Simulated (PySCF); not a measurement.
## `C#[N]->[Os+2]1234(<-[C-]#[O+])(<-[C-]#[O+])<-[cH]5[cH]->1[cH]->2[cH-]->3[cH]->45`, [C8H6NO2Os]+: shieldings with and without spin–orbit coupling

Geometry:
```tsv
atom	x (Å)	y (Å)	z (Å)
Os1	0.059	0.180	-0.461
C2	0.430	-0.943	1.477
C3	-0.931	-0.464	1.479
C4	-0.894	0.951	1.444
C5	0.478	1.370	1.378
C6	1.286	0.185	1.443
H7	0.746	-1.984	1.530
H8	-1.828	-1.080	1.531
H9	-1.761	1.612	1.443
H10	0.840	2.397	1.388
H11	2.376	0.159	1.439
C12	1.599	0.449	-1.560
O13	2.558	0.634	-2.143
C14	-0.954	1.363	-1.571
O15	-1.572	2.111	-2.165
N16	-0.510	-1.408	-1.590
C17	-0.836	-2.326	-2.202
H18	-1.143	-3.188	-2.783
```

Total charge +1.

[PySCF 2.14 with density-fitted X2C routines: GIAO shieldings; PBE0/pcSseg-1 (x2c-TZVPall-2c with s functions decontracted on Os), no solvent, Gaussian nuclear model, PBE0-D3(BJ)/def2-SVP geometry]

Equivalent atoms are averaged.

Isotropic shieldings, scalar-relativistic X2C:
| atoms | σ (ppm) |
| --- | --- |
| Os1 | 2947 |
| O13/O15 | -86.9 |
| N16 | 45.5 |
| C2/C3/C4/C5/C6 | 92.2 |
| C12/C14 | -26.6 |
| C17 | 55.4 |
| H7/H8/H9/H10/H11 | 25.75 |
| H18 | 27.03 |

Question: What does spin–orbit coupling add to each value?

Answer: 
```csv
atoms,place against the nearest atom past Zn,spin change,"σ, full (ppm)"
Os1,itself,+3997,6944
O13/O15,2 bonds away,-0.8,-87.7
N16,bonded,+65.4,110.9
C2/C3/C4/C5/C6,bonded,+1.6,93.7
C12/C14,bonded,+30.8,4.2
C17,2 bonds away,+1.2,56.7
H7/H8/H9/H10/H11,2 bonds away,-0.43,25.32
H18,3 bonds away,+0.52,27.55
```

Spin change: spin–orbit X2C less spin-free X2C; at a heavy nucleus it also holds the spin-dependent field terms, which shield all compounds of the element alike (a few ppm at F already). Among H and C the largest spin change is at C12/C14 (bonded): shielded by 30.8 ppm, so its chemical shift falls against a spin-free estimate.

Question: How much does spin–orbit coupling lower the total energy, and what happens to the HOMO–LUMO gap?

Answer: With screened-nuclear spin–orbit coupling the energy falls by 389.9 eV, nearly all of it in the cores of the heavy atoms; the gap goes from 6.26 to 6.14 eV.

Time and hardware: of two timed runs behind this (inputs of 18 atoms), the shorter needed 8.3 min of wall time and the longer 33 min, on one thread of Arm Neoverse N1. The hosts were shared with other jobs.
